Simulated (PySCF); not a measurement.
C₅H₉BO₃.
Structure used (PBE0-D3(BJ)/def2-SVP), in Å, numbered top down from 1:
```
atom  x, y, z in Å
C1     2.4067    0.6312    0.6816
O2     1.1132    0.2720    0.3271
C3     1.0064   -0.3090   -0.9544
B4    -0.5244   -0.6412   -1.2676
O5    -1.3348    0.6633   -1.1692
C6    -1.8928    1.0198   -0.0879
C7    -2.0373    0.1926    1.0221
C8    -1.6312   -1.1288    0.8644
O9    -1.0615   -1.5790   -0.1757
H10    3.0914   -0.2416    0.7046
H11    2.3807    1.0775    1.6873
H12    2.8398    1.3744   -0.0192
H13    1.4073    0.3800   -1.7292
H14    1.6199   -1.2338   -1.0162
H15   -0.7374   -1.1467   -2.3515
H16   -2.3188    2.0347   -0.0918
H17   -2.5364    0.5331    1.9266
H18   -1.8417   -1.8779    1.6426
```

Method used: TDDFT wB97X-D/def2-SVPD, vertical, gas phase, core orbitals frozen in the response (PySCF).

Ground-to-excited transition dipoles (e·a0, same axes as the geometry; the sign carries no meaning), for the states with f of 0.002 or more among the lowest 8:

| state | E (eV) | μx | μy | μz |
| --- | --- | --- | --- | --- |
| S1 | 3.792 | 0.069 | -0.608 | 0.271 |
| S2 | 4.625 | 0.235 | -0.027 | -0.063 |
| S3 | 4.988 | -0.124 | -0.027 | -0.029 |
| S4 | 6.027 | -0.076 | 0.675 | -0.302 |
| S5 | 6.143 | 0.058 | -0.489 | 0.217 |
| S7 | 6.877 | -0.198 | -0.149 | -0.258 |
| S8 | 7.198 | -0.072 | 0.345 | -0.150 |

(1) What oscillator strength does each state have?

(2) What angle do the transition dipoles of S5 and S8 make?

(3) How is the summed strength of these states shared among x, y and z?

Results:

(1) f = (2/3) ΔE |μ|² with ΔE in hartree (27.2114 eV).

```
state  |μ|² (au)  |μ| (D)      f
   S1      0.449     1.70  0.042
   S2      0.060     0.62  0.007
   S3      0.017     0.33  0.002
   S4      0.553     1.89  0.082
   S5      0.289     1.37  0.044
   S7      0.128     0.91  0.022
   S8      0.147     0.97  0.026
```

(2) |cos θ| = |μa·μb| / (|μa| |μb|) = 1.00, so θ ≈ 5° (taken between 0 and 90°, since the signs are arbitrary).

(3) (2/3) Σ ΔE μα² gives 0.017 for x, 0.163 for y and 0.043 for z, 0.223 in all.

All these states lie below the vertical ionisation energy of 8.83 eV (ΔSCF).

Time: 14 min (grids of density and orbitals included); peak memory 1.2 GiB. Hardware: one thread of an Intel Xeon at 2.50 GHz, no GPU, shared host with 64 logical CPUs at a one-minute load of 63.

One conformer stands for the species.
